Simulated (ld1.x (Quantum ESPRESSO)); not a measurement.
**Transferability test, PAW potential for cadmium**

```
Element                 : cadmium (Cd)
Generator               : ld1.x (Quantum ESPRESSO) 7.5
Type                    : PAW
Functional              : PBE
Relativity              : fully relativistic
Frozen core             : [Ar] 3d10
Valence charge          : 20
Reference configuration : 4s2 4p6 4d10 5s2 5p0
Partial waves           : 4s (bound): rcut 1.15, rcutus 1.40 bohr; 5s (bound): rcut 1.15, rcutus 1.40 bohr; 4p (bound): rcut 1.65, rcutus 1.80 bohr; 5p (bound, empty): rcut 1.65, rcutus 1.80 bohr; 4d (bound): rcut 1.30, rcutus 1.55 bohr; 4d channel at -0.15 Ry: rcut 1.30, rcutus 1.55 bohr
Local potential         : all-electron potential smoothed inside 1.60 bohr (lloc = -1)
Core correction         : Bessel-smoothed model core inside 0.80 bohr
Augmentation charge     : BESSEL, radius 0.95 bohr
```

Open shells are filled in proportion to 2j + 1 (rel_dist='average').

Energies are relative to the spin-unpolarised reference configuration 4s2 4p6 4d10 5s2 5p0; without spin polarisation the order of configurations can differ from experiment. Not all tests gave a result: test run stopped at test 4 of 7 (negative rho).

| valence configuration | charge | ΔE all-electron (eV) | error AE − PS (meV) |
| --- | --- | --- | --- |
| 4s2 4p6 4d10 5s1 5p0 | +1 | 9.273 | -0.5 |
| 4s2 4p6 4d10 5s0 5p0 | +2 | 26.401 | -1.2 |
| 4s2 4p6 4d9 5s0 5p0 | +3 | 64.407 | -61 |

Levels in the configuration 4s2 4p6 4d10 5s1 5p0:

| level | all-electron (eV) | pseudo (eV) |
| --- | --- | --- |
| 4s j=1/2 | -114.684 | -114.668 |
| 4p j=1/2 | -79.798 | -79.799 |
| 4p j=3/2 | -73.981 | -73.981 |
| 4d j=3/2 | -20.932 | -20.927 |
| 4d j=5/2 | -20.227 | -20.222 |
| 5s j=1/2 | -13.057 | -13.057 |

The ghost test of this file was not conclusive.

The run behind this took 1.9 s on one thread (processor not recorded).
